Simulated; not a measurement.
Reactions of C2H5NZn (`[CH3][Zn][CH]=N`).

Calculated with an electronic-structure code (gas phase, PBE0-D4/def2-TZVP geometries, no zero-point term in ΔE). CCSD(T)/CBS adds triple-zeta CCSD(T) − MP2 to the extrapolated MP2 energy (def2 sets, frozen cores). This one scheme is used for every species, atoms too. Functionals use def2-TZVPP. Open shells (•) are unrestricted, without spin–orbit coupling. Spin–orbit coupling would lower the free atoms: a little for C. Elements past krypton have def2 core potentials. For Te outer-core shells are correlated without core-valence functions, so the limit isn't a true one: a few kJ/mol of doubt a bond, and 10 to 20 or more in all where bonds break to atoms. Scalar relativity is left out up to krypton. Each species was taken in one conformer, which may not be the lowest. Close contacts that the SMILES don't draw, and that count in the energies: Zn···N 2.50 Å in `[CH2]1N[CH2][Zn]1`; Cl···Zn 2.90 Å in `[CH3][Zn][S][Si](Cl)(Cl)Cl`.

```tsv
reaction	HF/CBS(def2) (eV)	ωB97M-V (eV)	ωB97X-V (eV)	r2SCAN-D4 (eV)	CCSD(T)/CBS(def2) (eV)
`[CH3][Zn][CH]=N` + CH₃NH₂ → `N=CCN` + `[CH3][ZnH]`	-0.27	-0.24	-0.24	-0.23	-0.16
`[CH3][Zn][CH]=N` + `F[Si](F)(F)S` → `[CH3][Zn][S][Si](F)(F)F` + `C=N`	-1.75	-1.57	-1.57	-1.57	-1.61
`[CH3][Zn][CH]=N` + H–F → `[CH3][Zn][F]` + `C=N`	-1.48	-1.18	-1.24	-1.21	-1.19
`[CH3][Zn][CH]=N` → `[CH2]1N[CH2][Zn]1`	1.76	1.23	1.34	0.90	1.06
`[CH3][Zn][CH]=N` + `S[Si](Cl)(Cl)Cl` → `[CH3][Zn][S][Si](Cl)(Cl)Cl` + `C=N`	-1.71	-1.59	-1.58	-1.59	-1.65
`[CH3][Zn][CH]=N` + `C[Si](C)(C)O` → `[CH3][Zn][O][Si](C)(C)C` + `C=N`	-1.19	-0.97	-1.01	-0.98	-1.06
`[CH3][Zn][CH]=N` → 2 C• + 5 H• + N• + Zn (atom)	21.94	31.66	31.69	31.65	31.46
`[CH3][Zn][CH]=N` + `[SiH3]N[SiH3]` → `[CH3][Zn][N]([SiH3])[SiH3]` + `C=N`	-0.83	-0.75	-0.76	-0.78	-0.83
`[CH3][Zn][CH]=N` + H₂Te → `[CH3][Zn][TeH]` + `C=N`	-1.81	-1.54	-1.53	-1.53	-1.63
`[CH3][Zn][CH]=N` + H₂ → `C=N` + `[CH3][ZnH]`	-0.74	-0.48	-0.48	-0.41	-0.42
```

Largest T1 diagnostic: 0.017, for Zn (atom).

Wall-clock times of runs on species here (2 to 19 atoms): PBE0-D4/def2-TZVPP single point (19 runs), 0.05 to 9 s each on 2 to 4 threads, plus one NVIDIA H100 GPU for 4 of the runs; PBE0-D4/def2-TZVP vibrational analysis (16 runs), 0.15 s to 2.8 min each on 2 to 4 threads, plus one NVIDIA H100 GPU for 4 of the runs. They ran on various AMD EPYC, Arm Neoverse and Intel Xeon processors (where recorded). Some hosts and some GPUs were shared, so the times are rough. The program was a development build.
